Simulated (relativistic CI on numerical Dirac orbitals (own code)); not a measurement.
## One change at a time: Th44+

Base calculation: Dirac-Coulomb-Breit CI, orbitals from a KLI potential per configuration, QED by a radiative potential, unscaled Slater integrals.

CI space (outside the closed core [Ar] 3d10): 4s2 4p6 4d10, 4s2 4p6 4d9 4f, 4s2 4p5 4d10 4f, 4s 4p6 4d10 4f, 4s2 4p6 4d9 5s, 4s2 4p6 4d9 5p, 4s2 4p6 4d9 5d, 4s2 4p5 4d10 5s, 4s2 4p6 4d9 5f, 4s2 4p5 4d10 5p, 4s2 4p6 4d9 5g, 4s2 4p6 4d9 6s, 4s2 4p5 4d10 5d, 4s 4p6 4d10 5s, 4s2 4p6 4d9 6p, 4s2 4p6 4d9 6d, 4s2 4p5 4d10 5f, 4p6 4d10 4f2, 4p6 4d9 4f3, 4p5 4d10 4f3, 4p6 4d9 4f2 5s, 4p6 4d9 4f2 5p, 4p6 4d9 4f2 5d. Double excitations out of closed p, d and f shells are left out; levels of such configurations are missing from the list, as are those of other unlisted configurations, and high levels can miss mixing partners. These lack a partner that the ground configuration has and come out too high: 4s2 4p5 4d10 5s, 4s2 4p6 4d9 5f, 4s2 4p5 4d10 5p, 4s2 4p6 4d9 5g, 4s2 4p6 4d9 6s.

Variants: (1) valence Slater integrals scaled by 0.9; (2) non-relativistic limit. Shifts of the energy above 4s2 4p6 4d10 1S_0, in eV, for the lowest level and the first level of each name with at least 55 % of one term (blank where a level changes its place among those of its configuration and J or its character, or is not in the variant):

```csv
Level,Base,Δ(1),Δ(2)
4s2 4p6 4d10 1S_0,0.000,0.000,0.000
4s2 4p6 4d9 4f 3P°_0,268.707,+1.383,-2.597
4s2 4p6 4d9 4f 3P°_1,272.889,+1.076,-6.779
4s2 4p6 4d9 4f 3H°_5,278.197,+0.405,-4.799
4s2 4p6 4d9 4f 3F°_3,282.880,-0.005,
4s2 4p6 4d9 4f 3H°_6,289.125,+0.610,-15.727
4s2 4p6 4d9 4f 3F°_4,295.879,-0.029,-17.330
4s2 4p6 4d9 4f 3G°_5,298.254,-0.280,
4s2 4p6 4d9 4f 3D°_1,306.158,-0.042,-27.717
4s2 4p6 4d9 4f 3H°_4,324.947,+0.457,
4s2 4p6 4d9 4f 3G°_3,334.654,-0.472,-51.369
4s2 4p6 4d9 4f 1P°_1,376.245,-5.772,-35.651
4s2 4p5 4d10 4f 3D_1,574.506,+0.901,-63.630
4s2 4p5 4d10 4f 3D_2,580.825,+0.404,-69.949
4s2 4p5 4d10 4f 3G_4,581.089,+0.201,-66.533
4s2 4p5 4d10 4f 3G_5,591.652,+0.448,-77.096
4s2 4p5 4d10 4f 3F_4,600.465,-0.424,
4s2 4p5 4d10 4f 1D_2,603.065,-0.804,
4s2 4p6 4d9 5s 3D_3,706.843,+0.123,+145.766
4s2 4p6 4d9 5s 1D_2,708.328,-0.025,
4s2 4p6 4d9 5s 3D_1,755.219,+0.109,+97.390
4s2 4p6 4d9 5s 3D_2,756.257,-0.011,
```

At this charge energies of transitions that change n are usually good to better than 1 %, and those within a shell (Δn = 0) to a few per cent.

Ionisation energy from the two ground configurations alone: base 2389.57 eV. The NIST ASD value (theoretical) is 2390 eV.

LS names give the leading component of a level, which can be under half, so a name can repeat, a term be missing and a line seem to break the LS rules.

Time and hardware: 3 timed runs behind this took 1.7 to 4 s of wall time each, on one thread of Arm Neoverse V1. The hosts were shared, so the times are rough.
